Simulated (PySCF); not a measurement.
C3H12GaN, neutral, multiplicity 1. Atoms are numbered in the order given.

```xyz
17

Ga     0.0000     0.0000     0.2179
C     -1.7192     0.9926     0.5029
H     -1.6921     2.0082     0.0717
H     -1.9213     1.1092     1.5814
H     -2.5852     0.4613     0.0717
C      1.7192     0.9926     0.5029
H      1.6921     2.0082     0.0717
H      2.5852     0.4613     0.0717
H      1.9213     1.1092     1.5814
C      0.0000    -1.9852     0.5029
H      0.0000    -2.2185     1.5814
H      0.8931    -2.4695     0.0717
H     -0.8931    -2.4695     0.0717
N      0.0000     0.0000    -1.9874
H      0.8248    -0.4762    -2.3568
H      0.0000     0.9524    -2.3568
H     -0.8248    -0.4762    -2.3568
```
Charge 0, spin multiplicity 1.

Geometry: B3LYP-D3(BJ)/def2-SVP. The isomer is the one that the SMILES or the coordinates give; other isomers of the formula were not compared.

These are PySCF with CAM-B3LYP/def2-TZVP values and carry that method's errors.

ESP charges are fitted to the potential on shells at 1.4 to 2.0 van der Waals radii. Atomic charges (e):

```json
[
 {"atom": "Ga1", "Löwdin": "0.09", "Mulliken": "0.40", "ESP fit": "1.09"},
 {"atom": "C2", "Löwdin": "-0.52", "Mulliken": "(withheld)", "ESP fit": "-0.87"},
 {"atom": "H3", "Löwdin": "0.12", "Mulliken": "(withheld)", "ESP fit": "0.15"},
 {"atom": "H4", "Löwdin": "0.12", "Mulliken": "(withheld)", "ESP fit": "0.15"},
 {"atom": "H5", "Löwdin": "0.12", "Mulliken": "(withheld)", "ESP fit": "0.15"},
 {"atom": "C6", "Löwdin": "-0.52", "Mulliken": "(withheld)", "ESP fit": "-0.87"},
 {"atom": "H7", "Löwdin": "0.12", "Mulliken": "(withheld)", "ESP fit": "0.15"},
 {"atom": "H8", "Löwdin": "0.12", "Mulliken": "(withheld)", "ESP fit": "0.15"},
 {"atom": "H9", "Löwdin": "0.12", "Mulliken": "(withheld)", "ESP fit": "0.15"},
 {"atom": "C10", "Löwdin": "-0.52", "Mulliken": "(withheld)", "ESP fit": "-0.85"},
 {"atom": "H11", "Löwdin": "0.12", "Mulliken": "(withheld)", "ESP fit": "0.15"},
 {"atom": "H12", "Löwdin": "0.12", "Mulliken": "(withheld)", "ESP fit": "0.14"},
 {"atom": "H13", "Löwdin": "0.12", "Mulliken": "(withheld)", "ESP fit": "0.14"},
 {"atom": "N14", "Löwdin": "-0.12", "Mulliken": "-0.60", "ESP fit": "-0.78"},
 {"atom": "H15", "Löwdin": "0.17", "Mulliken": "(withheld)", "ESP fit": "0.31"},
 {"atom": "H16", "Löwdin": "0.17", "Mulliken": "(withheld)", "ESP fit": "0.31"},
 {"atom": "H17", "Löwdin": "0.17", "Mulliken": "(withheld)", "ESP fit": "0.31"}
]
```

**Question.** Some entries are withheld; supply them. (An estimate is asked for; the answer gives what the named calculation found.)

**Answer.** 
- C2, Mulliken: -0.54
- H3, Mulliken: 0.11
- H4, Mulliken: 0.12
- H5, Mulliken: 0.11
- C6, Mulliken: -0.54
- H7, Mulliken: 0.11
- H8, Mulliken: 0.11
- H9, Mulliken: 0.12
- C10, Mulliken: -0.54
- H11, Mulliken: 0.12
- H12, Mulliken: 0.11
- H13, Mulliken: 0.11
- H15, Mulliken: 0.27
- H16, Mulliken: 0.27
- H17, Mulliken: 0.27
